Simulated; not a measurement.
**One molecule, several partners**

HCN beside different partners, each pair relaxed from a docking trial to one local arrangement, named by its closest contact against the van der Waals radii; a more strongly bound one may exist. Pairs that react, share a proton or have a doubtful reference are left out. Counterpoise interaction energies from the frozen fragments; negative means bound. Gas-phase electronic energies, without zero-point energy, by CCSD(T) at an estimated basis limit (MP2 extrapolated from triple and quadruple zeta, plus CCSD(T) − MP2 in triple zeta); the program, def2-TZVPPD and QZVPPD, frozen cores, on PBE0-D4/def2-TZVP structures. Extrapolation: Hartree–Fock as exp(−7.88 √X), correlation as X^−2.97.

```
            partner  closest contact, atom of HCN first (Å)  interaction energy (kcal/mol)
               AsH₃                              N···H 2.77                          -0.68
CH₂O₂ (SMILES OC=O)                              H···O 2.03                              ?
                CO₂                              C···O 3.21                          -1.67
                CH₄                              N···H 2.80                          -0.56
 CH₂F₂ (SMILES FCF)                              C···F 3.00                          -2.77
 CH₃Cl (SMILES CCl)                             C···Cl 3.37                          -3.06
```

Problem. What is the interaction energy with CH₂O₂ (SMILES OC=O)? (An estimate is asked for; the value comes from the calculation.)

Solution. By the calculation: -4.90 kcal/mol. It counts from the two fragments frozen as in the pair.

No T1 diagnostic of these runs exceeds 0.018. The filled d shells of As are correlated in sets not built for that, so values that involve them are less sure.

For scale, one of the runs: CCSD(T)/def2-TZVPPD, 242 basis functions, launched by `dft run in.yaml --threads 4 --pin off --events-out ev --progress --plain --max-ram 9574MiB`. The run took 2.9 min on 4 CPU threads of an Arm Neoverse V1 (shared host), with 5.2 GiB of host memory at its peak.
